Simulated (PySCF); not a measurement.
**Telling isomers of C$_{4}$H$_{6}$F$_{2}$O$_{2}$Si apart by NMR**

PySCF 2.14 calculation with σ from GIAO-PBE0/pcSseg-1 and GFN2-xTB geometry; no solvent model, non-relativistic, averaged over atoms made equivalent by symmetry, fast rotation or ring inversion, one conformer.

Shifts are taken against calculated references (same method and geometry level): 1H (σ = 31.72 ppm) and 13C (σ = 186.93 ppm) vs TMS. Splittings of carbon signals by F and P are missing where no couplings were computed. Where no couplings were computed, multiplicities follow the n + 1 count of equivalent neighbours, and m marks all less simple cases (inequivalent or close neighbours, rings, F or P nearby). Shifts are as computed. Against solution values, carbons near 30 ppm lie about +3 ppm off and those near 130 ppm about +5 ppm. Of 1309 compounds with measured shifts, 239 miss one by over three times the rms of a fit or turn the order of signals round; such compounds aren't used in these exercises.

(1) Tabulate the signals of `O=CO[C@@]1(F)[SiH2]C[C@@H]1F`, `C=C1O[SiH2][C@@H](C(F)F)O1`, `CC([SiH2]OC=O)=C(F)F`, `COC1=C[C@@H](F)[Si@@H](F)O1`, `O=C/C(=C\O[SiH3])C(F)F` and their relative energies.

(2) What is the quickest way to tell CC([SiH2]OC=O)=C(F)F from COC1=C[C@@H](F)[Si@@H](F)O1?

(3) What is the quickest way to tell C=C1O[SiH2][C@@H](C(F)F)O1 from O=C/C(=C\O[SiH3])C(F)F?

(4) What is the quickest way to tell CC([SiH2]OC=O)=C(F)F from O=C/C(=C\O[SiH3])C(F)F?

Results:

(1) 
```tsv
SMILES	carbon types	δC	δH	E rel. (kcal/mol)
O=CO[C@@]1(F)[SiH2]C[C@@H]1F	1×C 2×CH 1×CH2	170.6, 118.6, 93.1, 23.3	8.27 (m, 1H), 5.15 (m, 1H), 4.74 (m, 1H), 4.55 (m, 1H), 1.97 (m, 1H), 1.88 (m, 1H)	54.4
C=C1O[SiH2][C@@H](C(F)F)O1	1×C 2×CH 1×CH2	172.0, 122.8, 74.4, 66.7	6.45 (m, 1H), 5.32 (m, 1H), 5.06 (m, 1H), 4.26 (m, 1H), 3.73 (m, 1H), 3.70 (m, 1H)	37.3
CC([SiH2]OC=O)=C(F)F	2×C 1×CH 1×CH3	167.8, 165.8, 80.3, 12.3	8.24 (s, 1H), 5.37 (s, 2H), 1.87 (s, 3H)	21.2
COC1=C[C@@H](F)[Si@@H](F)O1	1×C 2×CH 1×CH3	171.0, 89.1, 80.8, 55.7	5.42 (m, 1H), 4.94 (m, 1H), 4.77 (m, 1H), 3.91 (s, 3H)	0.0
O=C/C(=C\O[SiH3])C(F)F	1×C 3×CH	192.2, 177.7, 120.5, 120.1	9.05 (m, 1H), 7.79 (m, 1H), 6.57 (m, 1H), 5.49 (s, 3H)	42.8
```

Energies are electronic energies at PBE0/pcSseg-1 on these geometries, without zero-point or thermal terms, each for the one conformer computed, which needn't be the lowest.

(2) Both give the same number of carbon signals, but DEPT or the intensities differ. The first has a carbonyl carbon (CH) at 165.8 ppm, the second an allylic sp3 CH bonded to F and Si at 89.1 ppm. Their most deshielded carbons lie at 167.8 and 171.0 ppm. In the proton spectra the most deshielded non-exchanging signals are 8.24 (s, 1H) and 5.42 (m, 1H).

(3) Both give the same number of carbon signals, but DEPT or the intensities differ. The first has a β carbon of an enol-ether or enamine type C=C (CH2) at 66.7 ppm, the second an aldehyde carbonyl carbon (CH) at 192.2 ppm. Their most deshielded carbons lie at 172.0 and 192.2 ppm. In the proton spectra the most deshielded non-exchanging signals are 6.45 (m, 1H) and 9.05 (m, 1H).

(4) Both give the same number of carbon signals, but DEPT or the intensities differ. The first has an allylic methyl carbon (CH3) at 12.3 ppm, the second an allylic sp3 CH bonded to 2 F at 120.1 ppm. Their most deshielded carbons lie at 167.8 and 192.2 ppm. In the proton spectra the most deshielded non-exchanging signals are 8.24 (s, 1H) and 9.05 (m, 1H).

Run times: 5 timed runs behind this (PBE0/pcSseg-1 NMR shielding; inputs of 15 atoms) took 46 to 68 s of wall time each (median 54 s), on one thread of Arm Neoverse N1 (where recorded). Some hosts were shared, so the times are rough.
